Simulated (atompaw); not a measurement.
## Pseudopotential generation for terbium: PAW (atompaw), PBE, scalar-relativistic.

```json
{
  "Element": "terbium",
  "Generator": "atompaw 4.2.0.5",
  "Type": "PAW",
  "Functional": "PBE",
  "Relativity": "scalar-relativistic",
  "Frozen core": "[Kr] 4d10",
  "Valence charge": "19",
  "Reference configuration": "4f9 5s2 5p6 5d0 6s0 6p0 (charge +2)",
  "Partial waves": "5s (bound): rc 1.50 bohr; 6s (bound, empty): rc 0.60 bohr; 5p (bound): rc 1.75 bohr; 6p (bound, empty): rc 3.00 bohr; 5d (bound, empty): rc 3.00 bohr; 5d channel at -0.6 Ry: rc 3.00 bohr; 4f (bound): rc 1.35 bohr; 4f channel at 0.2 Ry: rc 1.35 bohr",
  "Local potential": "vpsmatchnc scheme with l = 4 at 0 Ry, radius 2.45 bohr",
  "Core correction": "smooth core density matched at 2.40 bohr",
  "Augmentation charge": "sinc compensation charge, radius 2.55 bohr; PAW radius 3.00 bohr; waves and projectors: custom rrkj vanderbiltortho"
}
```

Task: Is a potential produced?

Result: No. atompaw 4.2.0.5 stopped with "atompaw: The overlap operator has at least one negative eigenvalue!": the overlap operator built from these waves and projectors is not positive definite.

Cost: the atompaw run behind this lasted 43 s of wall time on one thread (processor not recorded).
